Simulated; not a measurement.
The numbers below are computed, except where a source is named.
Species: the astatine ion At15+. Configuration: [Xe] 4f14 5d2. Code: a radial shooting solver on a logarithmic mesh with Libxc functionals. Model: scalar-relativistic Kohn-Sham, r2SCAN, spin-polarised, spherical densities, finite nucleus; open shells are filled with parallel spins first (spin-orbit coupling, left out, can overturn this in heavy ions); meta-GGA in the generalised Kohn-Sham scheme; Fermi nuclear charge, rms radius 5.5391 fm.

Radial electron density D(r) = 4 pi r^2 rho(r):

r (bohr)  D(r) (e/bohr)  spin D(r)
0.002114          39.47  -0.000338
0.002797          54.44  -0.000458
0.003701          72.27  -0.000595
0.004897          91.31  -0.000735
0.006531          108.6  -0.000860
0.008642          118.7  -0.000953
0.01143           118.8   -0.00102
0.01513           111.1  -0.000874
0.02002           106.2   0.000679
0.0267            118.3    0.00903
0.03533           145.9     0.0385
0.04674           162.9      0.116
0.06185           147.4      0.263
0.08249           127.1      0.426
0.1091            143.3      0.402
0.1444            150.7      0.106
0.1911            108.1     0.0243
0.2548            90.40      0.635
0.3372            105.1      0.823
0.4461            75.69     0.0442
0.5903            37.60      0.610
0.7873            22.92       2.69
1.042             10.79       2.59
1.378             2.184      0.857
1.824            0.1514     0.0893
2.432          0.002516    0.00200

D(r) has 4 maxima, at r = 0.00998, 0.0471, 0.132, 0.334 bohr, and minima at 0.0195, 0.0838, 0.237 bohr, inside which lie 1.87, 10.91, 30.09 electrons.

The calculation behind this took 0.24 s of wall time on one thread (processor not recorded).
